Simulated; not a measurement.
Results of a calculation; reference values are marked as such.
Excited configurations of No IV: one electron is placed in a higher orbital outside [Rn] 5f12. The ground configuration is [Rn] 5f13. Code: a radial shooting solver on a logarithmic mesh with Libxc functionals. Model: scalar-relativistic Kohn-Sham, r2SCAN, spin-polarised, spherical densities, finite nucleus; open shells are filled with parallel spins first (spin-orbit coupling, left out, can overturn this in heavy ions); meta-GGA in the generalised Kohn-Sham scheme; Fermi nuclear charge, rms radius 5.9 fm (estimated from 0.836 A^(1/3) + 0.57 fm). Excitation = E - E(ground); binding = E(ion) - E, where the ion is the core of charge +4; n* = 4/sqrt(2 binding) in atomic units, and the quantum defect is n - n*.

outer orbital  excitation (eV)  binding (eV)     n*  quantum defect  eigenvalue (eV)  <r> (bohr)
6f                      31.135        13.627  3.997           2.003          -11.551       4.445
7s                      13.768        30.994  2.650           4.350          -27.847       2.778
7p                      22.027        22.735  3.094           3.906          -20.318       3.526
7d                      29.648        15.114  3.795           3.205          -13.306       4.850
7f                      35.884         8.878  4.952           2.048           -7.754       7.772

Estimate the row for 6d.

Answer. excitation (eV) 14.383; binding (eV) 30.379; n* 2.677; quantum defect 3.323; eigenvalue (eV) -25.616; <r> (bohr) 2.161. The Delta-SCF ionisation energy is 44.762 eV (NIST Atomic Spectra Database: 41.5 eV, semi-empirical). Self-interaction in the functional shifts the binding energies and quantum defects, so they are the method's values and not measured ones. Open shells are spherical and high-spin; term and fine-structure splittings are not resolved. Spin-orbit splitting is averaged out at the scalar-relativistic level.

Timing: 8 timed runs behind this took 0.25 to 0.35 s of wall time each (median 0.29 s), on one thread (processor not recorded).
